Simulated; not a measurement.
Question: Bk66+, configuration [Ar] 3d10 4s2 4p1. All-electron calculation, scalar-relativistic Kohn-Sham, SCAN, spin-polarised, spherical densities, finite nucleus; open shells are filled with parallel spins first (spin-orbit coupling, left out, can overturn this in heavy ions); meta-GGA in the generalised Kohn-Sham scheme; Fermi nuclear charge, rms radius 5.82 fm (estimated from 0.836 A^(1/3) + 0.57 fm). Program: a radial shooting solver on a logarithmic mesh with Libxc functionals. Some entries of the table are withheld. Estimate them.

orbital  occ.  eigenvalue (hartree)  <1/r> (bohr^-1)  r(max) (bohr)
1s up       1             -5015.485            135.3       0.007358
1s down     1             -5015.421            135.3       0.007357
2s up       1             -1083.476            32.02        0.04436
2s down     1             -1083.437            32.02        0.04437
2p up       3             -911.4590            25.92        0.03850
2p down     3             -911.3982            25.92        0.03851
3s up       1             -385.9818            11.96         0.1250
3s down     1             -385.9297            11.96         0.1250
3p up       3             -337.9511            10.28         0.1285
3p down     3             -337.8856            10.28         0.1286
3d up       5             -301.2715            9.465            (1)
3d down     5             -301.1925            9.466            (2)
4s up       1             -190.5093              (3)         0.2625
4s down     1             -190.0480              (4)         0.2624
4p up       1             -172.4165            5.233            (5)

Answer: 
(1) 3d up r(max) (bohr): 0.1049
(2) 3d down r(max) (bohr): 0.1050
(3) 4s up <1/r> (bohr^-1): 5.856
(4) 4s down <1/r> (bohr^-1): 5.862
(5) 4p up r(max) (bohr): 0.2769

The calculation behind this took 0.31 s of wall time on one thread (processor not recorded).
